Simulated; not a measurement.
Neutral thorium inside a hard spherical wall (all orbitals vanish at R), configuration held at [Rn] 6d2 7s2 and not refilled when levels cross. Method: scalar-relativistic Kohn-Sham, LDA (Slater exchange, VWN5 correlation), spin-polarised, spherical densities, point nucleus; open shells are filled with parallel spins first (spin-orbit coupling, left out, can overturn this in heavy ions); computed with a radial shooting solver on a logarithmic mesh with Libxc functionals. Eigenvalues in eV for spin up, with the zero of energy where the potential of the charges vanishes at infinity; a dash marks a level that is unbound or too diffuse for the functional's potential to be trusted. A positive occupied level is held by the wall or, in an anion where self-interaction has pushed it up, behind a barrier. The pressure on the wall is -dE/dV.

R (bohr)  E (hartree)  kinetic (hartree)    e(6s)    e(6p)   e(7s)   e(6d)  e(7p, empty)  e(7d, empty)  pressure (GPa)
free      -26434.3072          30840.784  -46.272  -23.697  -4.825  -3.523        -1.454             -               0
15        -26434.3071          30840.784  -46.270  -23.695  -4.824  -3.522        -1.444         1.060        0.000114
7         -26434.2551          30841.126  -44.877  -22.371  -3.548  -2.329         1.085         8.613            2.57
6         -26434.1596          30841.612  -43.498  -21.094  -1.909  -1.044         3.861        14.106            10.1
5         -26433.8704          30842.917  -40.885  -18.715   2.143   1.720        10.281        25.009            46.1
4         -26432.8467          30847.278  -35.375  -13.554  13.824   8.694        27.152        49.634             279
3.5       -26431.4026          30853.171  -30.063   -8.110  27.864  16.524        45.830        74.417             802
3         -26428.0690          30865.943  -20.899    2.311  55.828  31.730        80.788        118.08            2620
2.5       -26419.5762          30896.032   -2.624   25.009  115.38  64.322        151.40        201.58           10100
1.5       -26302.1071          31257.858   208.93   283.90  658.43  379.70        750.03        846.85          369000

Timing: 10 timed runs behind this took 0.34 to 0.37 s of wall time each (median 0.35 s), on one thread (processor not recorded).
